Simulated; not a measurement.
FH$_{6}$PSi$_{2}$ (`F[SiH]([SiH3])P`). Charge 0, multiplicity 1.

Z-matrix (Å, degrees):
```
Si
Si 1 2.341
P 1 2.251 2 113.7
F 1 1.609 2 108.9 3 120.5
H 1 1.488 2 111.7 3 -120.9
H 2 1.487 1 112.3 3 -178.5
H 2 1.487 1 109.4 3 -56.9
H 2 1.488 1 107.9 3 61.3
H 3 1.423 1 90.8 2 -63.0
H 3 1.421 1 94.7 2 30.5
```

Problem. List the harmonic frequencies (cm⁻¹, unscaled) at PBE0-D4/def2-TZVP. (Best estimate.)

Solution. The calculation gave: 101, 104, 122, 179, 200, 381, 456, 481, 524, 627, 671, 790, 813, 862, 888, 932, 937, 1086, 2203, 2214, 2226, 2229, 2397, 2410.

Problem. Is this a minimum?

Solution. Yes, all 24 modes are real.

Problem. Give the ideal-gas thermochemistry at 298.15 K and 1 bar (rigid rotor, harmonic oscillator; point group C1, symmetry number 1).

Solution. Zero-point energy 142.6 kJ/mol; H(298) − E = 165.6 kJ/mol; entropy 364.4 J/(mol·K), of which translation 167.7, rotation 116.0, vibration 80.6; G(298) − E = 57.0 kJ/mol.

Problem. Rotational constants (cm⁻¹)?

Solution. 0.134, 0.06557, 0.04832.

Wall-clock times of runs on this molecule (10 atoms): PBE0-D4/def2-TZVP relaxation, 31 s; PBE0-D4/def2-TZVP vibrational analysis, 2.8 min. They ran on 2 threads of Arm Neoverse V2. The hosts were shared with other jobs. The program was a development build.
